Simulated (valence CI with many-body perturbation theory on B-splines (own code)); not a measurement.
**Missing levels of Db⁹¹⁺**

Level of theory: valence CI with perturbative core correlation (CI+MBPT): four valence electrons over a frozen Dirac-Fock core [Ne], a basis of 11 s, 11 p, 9 d, 7 f, 5 g, 2 h, 1 i functions for each j, with the one-electron correlation potential Σ1 (screened to all orders), the two-electron term Σ2, the three-electron term Σ3, Breit, model QED; selected single and double excitations, second order for the rest (own B-spline code, finite nucleus).

No measured spectrum was set against this ion. As an estimate, large intervals hold to a few tenths of a per cent, small ones and those within an open d or f shell to about a per cent.

| Level | E (Ry) |
| --- | --- |
| (3s^2 3p1/2^2) J=0 | 0.00 |
| (3s^2 3p1/2 3p3/2) J=1 | ? |
| (3s^2 3p1/2 3p3/2) J=2 | 153.25 |
| (3s 3p1/2^2 3p3/2) J=2 | 174.87 |
| (3s 3p1/2^2 3p3/2) J=1 | ? |
| (3s^2 3p1/2 3d3/2) J=2 | ? |
| (3s^2 3p1/2 3d3/2) J=1 | 183.89 |
| (3s 3p1/2^2 3d3/2) J=1 | 200.73 |
| (3s 3p1/2^2 3d3/2) J=2 | ? |
| (3s^2 3p1/2 3d5/2) J=2 | 209.78 |
| (3s^2 3p1/2 3d5/2) J=3 | 210.10 |
| (3s 3p1/2^2 3d5/2) J=3 | 232.41 |
| (3s 3p1/2^2 3d5/2) J=2 | 234.16 |
| (3s^2 3p3/2^2) J=2 | 306.66 |
| (3s^2 3p3/2^2) J=0 | 308.99 |
| (3s 3p1/2 3p3/2^2) J=2 [a] | 325.75 |
| (3s 3p1/2 3p3/2^2) J=3 | ? |
| (3s 3p1/2 3p3/2^2) J=0 | ? |
| (3s 3p1/2 3p3/2^2) J=2 [b] | 330.19 |
| (3s 3p1/2 3p3/2^2) J=1 [a] | 330.61 |

Levels are named by their leading jj configuration (3d3/2^4 stands for four electrons in 3d with j = 3/2), which in mixed levels can hold well under half, so a name can repeat and another be missing. Letters in brackets count levels of one name in rising energy.

Problem. The levels stand in rising order. What does the calculation give for the missing energies?

Solution. (3s^2 3p1/2 3p3/2) J=1 152.33; (3s 3p1/2^2 3p3/2) J=1 177.24; (3s^2 3p1/2 3d3/2) J=2 177.58; (3s 3p1/2^2 3d3/2) J=2 201.66; (3s 3p1/2 3p3/2^2) J=3 328.06; (3s 3p1/2 3p3/2^2) J=0 328.83.

Timing: the calculation behind this took 3.6 min on one thread of Arm Neoverse V1. The host was shared, so the time is rough.
